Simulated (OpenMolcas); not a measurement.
# Re4+: moving or changing the point charges

Re4+ among 2 point charges of -2.5 e arranged as a linear pair (D∞h), 2.18 Å from the ion.

```json
{
 "Program": "OpenMolcas",
 "Method": "SS-CASPT2, IPEA 0.25 Eh, imaginary shift 0.1 Eh (closed shells correlated: 5s 5p)",
 "Basis": "ANO-RCC-VDZP [7s6p4d2f1g]",
 "Scalar Hamiltonian": "DKH2, point nucleus",
 "Active space": "3 electrons in 5 orbitals (5d)",
 "State averaging": "2S+1 = 4 even, 10 roots; 2S+1 = 2 even, 40 roots",
 "Spin-orbit coupling": "state interaction with AMFI integrals over the reference wave functions"
}
```

Runs around this geometry, states (labels by Λ). Energies in cm-1 above the lowest state or level, χT in cm3 K/mol.

```tsv
R (Å)	q (e)	Ground state	First state of that spin	First gap with spin-orbit (degeneracies)	χT at 300 K	First state of another spin
2.18	-2	4Π	4Σ 850	4160 (2, 2)	0.064	2Δ 9130
2.07	-2.5	4Σ	4Π 700	3930 (2, 2)	0.075	2Δ 4810
2.18	-2.5	4Σ	4Π 140	4070 (2, 2)	0.068	2Δ 6410
2.4	-2.5	4Π	4Σ 270	4170 (2, 2)	0.065	2Δ 9410
```

The ground state changes within this set.

Roots that are degenerate in the reference are averaged as groups; the widest CASPT2 spread within a group is 62 cm-1 (the 2-fold group of multiplicity 2 near 54600 cm-1 above the lowest state of its run, R = 2.18, q = -2.5). Shifts and gaps below about the spread of the groups concerned are not significant. Free-ion shares, where given, are those of the reference states; single-state CASPT2 does not remix them. Spin-orbit coupling mixes the spin-free states strongly: the lowest level takes only 46 % from its leading state, 4Π (figures for R = 2.18, q = -2; the like holds for R = 2.07, q = -2.5, R = 2.18, q = -2.5, R = 2.4, q = -2.5). This is an electrostatic model: the charges have no orbitals. No measured value stands beside these numbers.

Timing: 4 timed runs behind this took 3.9 to 5.6 s of wall time each, on one thread of Arm Neoverse V1 or Intel Xeon 6975P-C (Granite Rapids), where recorded. Launch command: `OMP_NUM_THREADS=1 MOLCAS_MEM=1689 MOLCAS_PROJECT=a pymolcas a.inp > a.log`. Some hosts were shared, so the times are rough.
